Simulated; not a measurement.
These are the eigenvalues of the occupied orbitals of an atom or ion with whole-number occupations (eV). All-electron calculation, scalar-relativistic Kohn-Sham, LDA (Slater exchange, Perdew-Wang correlation), spin-unpolarised, spherical densities, point nucleus. Program: a radial shooting solver on a logarithmic mesh with Libxc functionals.

1s: -146592.9
2s: -28447.69
2p: -22696.82
3s: -7391.597
3p: -5831.129
3d: -4682.724
4s: -1983.740
4p: -1476.932
4d: -1039.657
4f: -599.9064
5s: -462.5663
5p: -299.1297
5d: -148.5072
6s: -69.3714
6p: -32.5293
5f: -12.5620
7s: -9.9996

Which element is it, and in what charge state? The configuration may be excited.

Answer. Z = 101, mendelevium, charge +1: Md+ in [Rn] 5f13 7s1. The list shows which subshells hold electrons but not how many an open one holds; the 1s level, -5387.2 hartree, gives Z - s = 103.8 by -(Z - s)^2/2, which with screening and relativity narrows Z to a few neighbours, and the depths of the outer levels then fix element, charge and occupations together.

Time and hardware: the calculation behind this needed 0.24 s (wall time) on one thread (processor not recorded).
